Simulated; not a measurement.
Input (CCSD(T)/def2-QZVPPD):
A basis named .json is the Basis Set Exchange file of that set.

Input:
```yaml
crystal:
  periodic: [false, false, false]
  atoms:
    - {symbol: K, position_ang: [-0.00000000, -0.00000000, -0.70776611]}
    - {symbol: F, position_ang: [0.00000000, 0.00000000, 1.49417289]}
basis:
  gaussian:
    orbitals: def2-QZVPPD.json
total_charge: -1
magnetization: {spin_polarized: true, initial_magnetization: 1}
correlation: {method: ccsd_t, electrons: outside_noble_gas}
```

Output:

```
Functional definition: HF
integrals: 0.43 GiB planned
828 factors; integrals over basis functions are off by at most 9.4e-4 eV
mean field: 0.44 GiB planned
mean field evaluation 1: about -19008.6857 eV, gradient 3.0e1 eV
mean field evaluation 2: about -19008.7650 eV, gradient 3.0e1 eV
mean field evaluation 4: about -19012.3931 eV, gradient 4.0e0 eV
mean field evaluation 8: about -19012.5763 eV, gradient 3.1e-1 eV
mean field evaluation 16: about -19012.5783 eV, gradient 4.8e-5 eV
mean field evaluation 32: about -19011.7822 eV, gradient 5.6e-1 eV
mean field evaluation 64: about -19012.5778 eV, gradient 1.8e-1 eV
mean field evaluation 96: about -19011.7905 eV, gradient 1.6e-4 eV
mean field evaluation 128: about -19002.7559 eV, gradient 3.2e1 eV
mean field evaluation 160: about -19011.3361 eV, gradient 6.3e-2 eV
mean field evaluation 192: about -19008.3927 eV, gradient 2.5e-2 eV
mean field evaluation 224: about -19010.5130 eV, gradient 4.8e-4 eV
mean field evaluation 256: about -19007.8314 eV, gradient 2.0e-2 eV
mean field evaluation 288: about -19006.7881 eV, gradient 1.8e0 eV
mean field evaluation 320: about -19010.1016 eV, gradient 1.9e-1 eV
mean field evaluation 352: about -19006.9317 eV, gradient 3.4e0 eV
mean field evaluation 384: about -19006.8014 eV, gradient 8.6e-2 eV
mean field evaluation 416: about -19006.9677 eV, gradient 4.1e0 eV
mean field evaluation 448: about -19006.5619 eV, gradient 1.3e-2 eV
mean field evaluation 480: about -19006.8615 eV, gradient 2.6e-2 eV
mean field evaluation 512: about -19006.8429 eV, gradient 4.7e-2 eV
mean field evaluation 544: about -18999.9754 eV, gradient 4.6e1 eV
mean field evaluation 576: about -19011.7904 eV, gradient 3.9e-2 eV
mean field evaluation 608: about -19008.2540 eV, gradient 8.0e-1 eV
mean field evaluation 640: about -19007.8329 eV, gradient 2.2e-3 eV
mean field evaluation 672: about -19007.8144 eV, gradient 4.0e-2 eV
mean field evaluation 704: about -19010.8576 eV, gradient 1.2e0 eV
mean field evaluation 736: about -19010.1006 eV, gradient 3.1e-1 eV
mean field evaluation 768: about -19003.4504 eV, gradient 3.2e1 eV
mean field -19012.57825632 eV, -698.6993637315 hartree, gradient 6.6e-6 eV, S^2 0.750042; 12 other end points of the search recorded, 0 dependent functions left out
determinant -19012.57825632 eV, -698.6993637315 hartree, with singles and doubles -19020.78163264 eV, -699.0008322507 hartree
determinant -19011.79054132 eV, -698.6704157390 hartree, with singles and doubles -19019.99385743 eV, -698.9718820455 hartree
determinant -19011.33647921 eV, -698.6537292642 hartree, with singles and doubles -19019.56983853 eV, -698.9562996384 hartree
determinant -19010.51300768 eV, -698.6234672438 hartree, with singles and doubles -19018.72009472 eV, -698.9250721295 hartree
determinant -19010.10113825 eV, -698.6083313213 hartree, with singles and doubles -19018.30796637 eV, -698.9099266919 hartree
10 core orbitals not correlated, not the lowest: weight in the atoms' cores, before any rotation towards them, 0.971 or more for the frozen orbitals, at most 0.021 for the correlated occupied ones
reference -19012.57825632 eV, -698.6993637315 hartree; 5, 4 occupied and 121, 122 virtual orbitals, 828 factors
second order -8.31688104 eV of doubles, -0.00000000 eV of singles
coupled cluster: 0.93 GiB planned
cycle   1  -8.13197839 eV  change   -7.3e-1 eV  update   2.9e-2
cycle   2  -8.16093153 eV  change   -2.9e-2 eV  update   1.0e-2
cycle   3  -8.16167174 eV  change   -7.4e-4 eV  update   6.5e-3
cycle   4  -8.16048042 eV  change    1.2e-3 eV  update   2.4e-3
cycle   5  -8.16095716 eV  change   -4.8e-4 eV  update   9.6e-4
cycle   6  -8.16114670 eV  change   -1.9e-4 eV  update   4.7e-4
cycle   7  -8.16104624 eV  change    1.0e-4 eV  update   2.2e-4
cycle   8  -8.16104686 eV  change   -6.2e-7 eV  update   9.4e-5
cycle   9  -8.16106584 eV  change   -1.9e-5 eV  update   3.6e-5
cycle  10  -8.16106255 eV  change    3.3e-6 eV  update   1.4e-5
cycle  11  -8.16105562 eV  change    6.9e-6 eV  update   6.7e-6
perturbative correction -0.26619148 eV, -0.0097823565 hartree
Total energy: -19021.00550342 eV, -699.0090593502 hartree
```

This state (charge -1, doublet) is run at the relaxed geometry of the species with charge 0 and multiplicity 1.
